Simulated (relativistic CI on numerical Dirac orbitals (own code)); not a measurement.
# Ts XXXVIII: q coefficients and field-shift factors

These numbers are calculated, not measured: Dirac-Coulomb-Breit CI, orbitals from a KLI potential per configuration, derivatives by finite differences, unscaled Slater integrals, QED left out (own radial code, finite nucleus).

Configuration list (outside the closed core [Xe] 4f14): 5d10 5f 6s, 5d10 5f2, 5d10 6s2, 5d10 5f 6p, 5d9 5f2 6s, 5d10 6s 6p, 5d10 5f 6d, 5d9 5f3. Levels of other configurations are missing.

With x = (α/α₀)² − 1 an excitation energy changes as ω = ω₀ + qx; K = 2q/ω₀ is the relative enhancement. Terms are leading LS components, so labels can repeat. The field-shift factor is F = δν/δ⟨r²⟩ for the transition from the lowest level.

Lowest level 5d10 5f2 3H_4.

```csv
Level,ω₀ (cm⁻¹),q (cm⁻¹),K,F (GHz/fm²)
5d10 5f2 3F_2,20568,-86.38,-0.0084,11.2
5d10 5f2 3P_0,75807,-1594,-0.0421,63.5
5d10 5f2 3H_5,95935,83190,1.73,82.6
5d10 5f2 1G_4,106409,81180,1.53,89.4
5d10 5f2 3F_3,107523,82470,1.53,88.3
5d10 5f2 1I_6,134129,86620,1.29,97
5d10 5f2 3P_2,135230,80570,1.19,97.2
5d10 5f2 3P_1,149472,80940,1.08,105
5d10 5f2 3H_6,206764,160200,1.55,167
5d10 5f2 3F_4,207605,165600,1.6,172
5d10 5f2 1D_2,238686,162700,1.36,184
5d10 5f 6s 3F°_2,280968,-2.446e+06,-17.4,22100
5d10 5f 6s 3F°_3,287957,-2.439e+06,-16.9,22000
5d10 5f2 1S_0,294988,122200,0.829,492
5d10 5f 6s 3F°_4,380798,-2.364e+06,-12.4,22100
5d10 5f 6s 1F°_3,392630,-2.351e+06,-12,22000
5d10 6s2 1S_0,584660,-4.872e+06,-16.7,43900
5d10 5f 6p 3G_3,751661,-2.356e+06,-6.27,6230
5d10 5f 6p 3F_2,766827,-2.334e+06,-6.09,6180
5d10 5f 6p 3D_3,857824,-2.262e+06,-5.27,6290
5d10 5f 6p 3G_4,865395,-2.254e+06,-5.21,6260
5d10 6s 6p 3P°_0,1004668,-4.825e+06,-9.61,28300
5d10 6s 6p 3P°_1,1044945,-4.809e+06,-9.2,28300
```

At this charge transitions that keep the count of f electrons are usually good to a few per cent. Terms inside the open d or f shell come out 10 to 20 % too wide with unscaled integrals. Levels that differ in their count of f electrons can be misplaced by several ten thousand cm⁻¹, since the correlation energy of f electrons is missing or only estimated; rates across such gaps can be off by orders of magnitude.
